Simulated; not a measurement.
Cost and result up the ladder for the cluster Ge3C4 (7 atoms). Total charge 0; singlet. Geometry: PBE0-D4/def2-SVP.

```csv
atom,x (Å),y (Å),z (Å)
Ge1,3.0220,0.2670,0.3786
Ge2,-1.7520,1.1775,-1.0067
Ge3,0.9540,1.1841,-0.5288
C4,0.0779,-0.8391,0.5098
C5,-1.2202,-0.7409,0.2207
C6,-2.4121,-0.4432,-0.1676
C7,1.3305,-0.6054,0.5940
```

The program on 4 threads of Arm Neoverse V2 on a shared host. Times are rough, and most runs start from the orbitals of an earlier one. No level here is sound enough to serve as a yardstick. Binding counts from free atoms at the same level (Ge triplet, C triplet; other spins of the atoms weren't run), without zero-point energy or a counterpoise term.

Correlated methods freeze 31 core orbitals; core or outer-core shells of Ge are correlated, in sets that lack core-valence functions. The rows differ in basis, and correlated rows in double-zeta sets carry the largest basis error. Another isomer (singlet) lies 0.35 eV lower at PBE0-D4/def2-TZVP; other spin states weren't run for this one.

Run but left out: B2PLYP/def2-TZVP (restricted singlet, unstable in another Hartree–Fock run and untested here).

Correlated methods converge slowly with the basis, most of all in double-zeta sets.

```
                         level  functions  wall time  binding energy per atom (eV)                        remarks
         LDA (SPW92)/def2-TZVP        268      2.4 s                          5.51  restricted SCF unstable in HF
PBE-D4/def2-TZVP (with forces)        268      5.5 s                          4.85  restricted SCF unstable in HF
           r2SCAN-D4/def2-TZVP        268      9.5 s                          4.59  restricted SCF unstable in HF
             PBE0-D4/def2-TZVP        268       12 s                          4.59  restricted SCF unstable in HF
              CCSD(T)/def2-SVP        152       51 s                          4.14        restricted SCF unstable
```
